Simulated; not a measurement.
Harmonic frequencies (cm⁻¹) at PBE0-D4/def2-TZVP from the program: 39, 70, 152, 178, 303, 306, 388, 422, 436, 496, 621, 645, 728, 830, 868, 899, 907, 945, 1853, 2169, 2175, 2186, 2228, 3930.

Each molecule was computed in one conformer, which needn't be the lowest.

Problem. Which molecule is it?
A. `N[SiH2]SS`
B. `C=[C]([GaH2])[InH2]`
C. `O[SiH2][SiH2][ZnH]`
D. `N[Si](O)(Cl)[SbH2]`

Solution. C.

Wall-clock times of runs on species here: PBE0-D4/def2-TZVP vibrational analysis (4 runs), 2.7 to 6.4 min each. They ran on 2 to 4 threads of various AMD EPYC and Arm Neoverse processors. Shared hosts; development build.
